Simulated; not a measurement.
Calculated with an electronic-structure code (gas phase, PBE0-D4/def2-TZVP geometries, no zero-point term in ΔE). CCSD(T)/CBS is the MP2 limit (def2-TZVPP, def2-QZVPP) plus CCSD(T) − MP2 in def2-TZVPP, frozen cores. DFT in def2-TZVPP. For Ge, Se outer-core shells are correlated without core-valence functions, which leaves a few kJ/mol of doubt a bond. Scalar relativity is left out up to krypton. One conformer a species, not always the lowest. Close contacts that the SMILES don't draw, and that count in the energies: Se···B 2.35 Å in `CBC[SeH]`.

`CBC[SeH]` + `[CH3][GeH3]` → `[CH3][GeH2][SeH]` + `CBC`  (formal exchange of groups at the Se–C bond)

Problem. Is it downhill or uphill in electronic energy at CCSD(T)/CBS, and by how much? (Best estimate.)

Solution. The calculation gave: Downhill: ΔE = -0.88 eV.

Problem. What do these levels give: PBE0-D4, CAM-B3LYP-D4, ωB97X-V, PBE0, BHLYP, HF/CBS(def2)? (An estimate is asked.)

Solution. The calculation gave: PBE0-D4 -0.88, CAM-B3LYP-D4 -0.96, ωB97X-V -0.93, PBE0 -0.90, BHLYP -1.05, HF/CBS(def2) -1.20 eV.

Largest T1 diagnostic among the species: 0.010.

Leaving LDA and LC-ωPBE aside and taking each functional with its dispersion term where it has one, the values, not all of them listed here, spread over 0.26 eV, from BHLYP-D4 to revPBE-D4. LDA lies +0.11 eV from PBE without D4. In def2-TZVPP, CCSD(T) changes the Hartree–Fock value by +0.38 eV (the triples alone add +0.06 eV) and MP2 changes it by +0.39 eV.

Wall times of runs on species here (8 to 11 atoms): revPBE-D4/def2-TZVPP single point (4 runs), 1 to 2.7 s each; PBE0-D4/def2-TZVPP single point (4 runs), 1.6 to 3 s each; wB97X-V/def2-TZVPP single point (4 runs), 3.6 to 7.5 s each; PBE0-D4/def2-TZVP vibrational analysis (4 runs), 64 s to 2 min each. They ran on 2 to 4 threads of Arm Neoverse V2 (where recorded). Some hosts were shared with other jobs. The program was a development build.
